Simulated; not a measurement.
Consider the ligand exchange at the Si–F bond: `FC[SiH2]F` + NH₃ → `N[SiH2]CF` + H–F.

Program: an electronic-structure code. Geometries: PBE0-D4/def2-TZVP. ΔE: electronic, gas phase. CCSD(T)/CBS is the MP2 limit (def2-TZVPP, def2-QZVPP) plus CCSD(T) − MP2 in def2-TZVPP, frozen cores. This one scheme is used for every species. Each species was taken in one conformer, which may not be the lowest.

```csv
species,SCS-MP2/def2-TZVPP energy (Eh)
`FC[SiH2]F`,-528.96443
NH₃,-56.45777
`N[SiH2]CF`,-485.05980
H–F,-100.33020
```

(1) Work out ΔE.

Largest T1 diagnostic among the species: 0.011.

## Answers

(1) ΔE = (-485.05980) + (-100.33020) − (-528.96443) − (-56.45777) = 0.03220 Eh = +84.5 kJ/mol. CCSD(T)/CBS gives +81.2 kJ/mol.

Leaving LDA and LC-ωPBE aside and taking each functional with its dispersion term where it has one, the values, not all of them listed here, spread over 15.5 kJ/mol, from revPBE-D4 to B97M-V. LDA lies −7.7 kJ/mol from PBE without D4. In def2-TZVPP, CCSD(T) changes the Hartree–Fock value by −14.0 kJ/mol (the triples alone add −1.7 kJ/mol) and MP2 changes it by −15.9 kJ/mol.

Wall-clock times of runs on species here (2 to 10 atoms): revPBE-D4/def2-TZVPP single point (4 runs), 0.15 to 2.2 s each; PBE0-D4/def2-TZVP vibrational analysis (4 runs), 1.2 s to 2.2 min each. They ran on 2 threads of various AMD EPYC and Arm Neoverse processors (where recorded). Some hosts were shared with other jobs. The program was a development build.
